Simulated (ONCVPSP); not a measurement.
## C: ONCV pseudisation with PBE, non-relativistic reference atom.

Input for ONCVPSP 4.0.1:

```
# ATOM AND REFERENCE CONFIGURATION
# atsym  z   nc   nv     iexc    psfile
  C 6.00    1    2        4      upf
#
#   n    l    f
    1    0    2.00
    2    0    2.00
    2    1    1.50
#
# PSEUDOPOTENTIAL AND OPTIMIZATION
# lmax
    1
#
#   l,   rc,      ep,       ncon, nbas, qcut
    0    1.05    0.00    4    9    7.80
    1    3.10    0.00    4    6    5.40
#
# LOCAL POTENTIAL
# lloc, lpopt,  rc(5),   dvloc0
    4    4    0.80    6.00
#
# VANDERBILT-KLEINMAN-BYLANDER PROJECTORs
# l, nproj, debl
    0    2    0.40
    1    2    2.60
#
# MODEL CORE CHARGE
# icmod, fcfact, rcfact
    3    4.75    1.45
#
# LOG DERIVATIVE ANALYSIS
# epsh1, epsh2, depsh
   -2.00    5.00    0.02
#
# OUTPUT GRID
# rlmax, drl
    6.00    0.01
#
# TEST CONFIGURATIONS
# ncnf
    4
# nvcnf
#   n    l    f
    2
    2    0    2.00
    2    1    2.00
#
    2
    2    0    2.00
    2    1    1.00
#
    2
    2    0    2.00
    2    1    0.00
#
    2
    2    0    1.00
    2    1    0.00
#
```

Command:

```bash
oncvpspnr.x < C.dat > C.out
```

The program printed (shortened: citation, most of the input echo, consistency checks and plot data are left out):

```
ONCVPSP  (Optimized Norm-Conservinng Vanderbilt PSeudopotential)
scalar-relativistic version 4.0.1

test_data: must have ncon+3 <= nbas <= ncon+5, l=   1
 for nproj=2
ERROR: test_data found   1 ERROR; stopping
```

oncvpspnr.x prints “scalar-relativistic version” in its banner although the run is non-relativistic.

The run stopped because the input breaks a rule of the program on the basis size: nbas must lie between ncon + 3 and ncon + 5.

The run took about 0.01 s on one core of a shared server CPU.
